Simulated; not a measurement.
Results of a calculation; reference values are marked as such.
Species: Rg I. Configuration: [Rn] 5f14 6d10 7s0.5 7d0.5 (fractional occupations, a model configuration). Level of theory: Dirac Kohn-Sham, PBEsol, spin-unpolarised, spherical densities, finite nucleus; open shells fill j = l - 1/2 first; Fermi nuclear charge, rms radius 6.05 fm (estimated from 0.836 A^(1/3) + 0.57 fm) (a radial shooting solver on a logarithmic mesh with Libxc functionals).

Spin-orbit splittings of the eigenvalues, e(l+1/2) - e(l-1/2), with zeta = 2 splitting/(2l+1) and mean radii in bohr:

shell  occ.  splitting (eV)  zeta (eV)  <r> j=l-1/2  <r> j=l+1/2
2p        6           10290       6862      0.03187      0.04508
3p        6            2482       1655       0.1004       0.1239
3d       10           429.4      171.8       0.1056       0.1121
4p        6           704.2      469.5       0.2285       0.2716
4d       10           114.9      45.97       0.2631       0.2746
4f       14           33.67      9.619       0.2540       0.2594
5p        6               ?          ?       0.4698       0.5552
5d       10           28.48      11.39       0.5888       0.6147
5f       14           5.827      1.665       0.7235       0.7414
6p        6           39.99      26.66        1.023        1.266
6d       10           2.791      1.116        1.738        1.898
7d      0.5        0.003886   0.001554        15.73        15.86

Estimate the 5p splitting.

Answer. 200.1 eV (zeta = 133.4 eV).

Cost: the run behind this took 0.27 s of wall time on one thread (processor not recorded).
